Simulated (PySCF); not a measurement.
H2FNSe (SMILES N[Se]F), singlet, at a GFN2-xTB geometry.

Here is a job for PySCF.
```python
from pyscf import gto, scf, dft, solvent

mol = gto.Mole()
mol.atom = '''
    Se    0.05217282   -0.03863285    0.42023329
    F     0.15551170    1.45928843   -0.70013308
    N    -0.33136886   -1.28879333   -0.76628674
    H     0.39303948   -1.54177508   -1.42626823
    H    -1.24693869   -1.25675054   -1.19645873
'''
mol.basis = 'cc-pvdz'
mol.verbose = 3
mol.build()

mf = dft.RKS(mol)
mf.xc = 'pbe0'
mf = mf.PCM()
mf.with_solvent.method = 'IEF-PCM'
mf.with_solvent.eps = 35.688
mf.kernel()
```

**Question.** What does this run give for the total energy, HOMO energy, Mulliken (on the basis functions themselves) charges in atom order, dipole moment, nuclear repulsion energy?

**Answer.** 
```json
{
  "total_energy": "-2556.8635 Eh",
  "HOMO energy": "-6.58 eV",
  "Mulliken (on the basis functions themselves) charges in atom order": "Se1 0.44, F2 -0.45, N3 -0.33, H4 0.17, H5 0.17",
  "dipole_moment": "3.32 D",
  "nuclear_repulsion_energy": "195.3750 Eh"
}
```
